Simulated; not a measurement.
Reactions of `NC[SiH](O)F`.

Gas-phase electronic energies from the program, PBE0-D4/def2-TZVP geometries. CBS: MP2 limit from def2 TZ/QZ plus the TZ coupled-cluster correction, frozen cores. This one scheme is used for every species, atoms too. For atomizations the MP2-based limit and the directly extrapolated one differ by several kJ/mol either way, and by 10 to 25 for some Ge, Se and Sn compounds, so smaller differences from it don't rank the levels. No spin–orbit coupling; open shells (•) take unrestricted orbitals. Spin–orbit coupling would lower the free atoms: a little for C, F, O, Si. Each species was taken in one conformer, which may not be the lowest.

Q: Order these by ΔE at CCSD(T)/CBS, lowest first. (An estimate is asked.)
A. `NC[SiH](O)F` → `NC(O)(F)[SiH3]`
B. `NC[SiH](O)F` → C• + F• + 6 H• + N• + O• + Si•
C. `NC[SiH](O)F` + `C[SiH]1C=C1` → `NC[SiH2]F` + `C[Si]1(O)C=C1`
D. `NC[SiH](O)F` + `N[SiH3]` → `O[SiH](F)N[SiH3]` + CH₃NH₂
E. `NC[SiH](O)F` + NH₃ → `NC[SiH](N)F` + H₂O
F. `NC[SiH](O)F` → `N[SiH](F)CO`
G. `NC[SiH](O)F` → CH₃NH₂ + `O[Si]F`
H. `NC[SiH](O)F` → `CO[SiH](N)F`

A: D (-88.9 kJ/mol), H (-62.9 kJ/mol), C (+10.1 kJ/mol), E (+38.5 kJ/mol), F (+62.8 kJ/mol), G (+134.7 kJ/mol), A (+360.3 kJ/mol), B (+4170.2 kJ/mol).

Largest T1 diagnostic: 0.015, for `O[Si]F`.

Wall-clock times of runs on species here (3 to 12 atoms): PBE0-D4/def2-TZVP relaxation (14 runs), 0.8 s to 2.2 min each; PBE0-D4/def2-TZVP vibrational analysis (13 runs), 0.8 s to 3.4 min each. They ran on 2 to 4 threads of various AMD EPYC, Arm Neoverse and Intel Xeon processors (where recorded). Some hosts were shared, and the program was a development build.
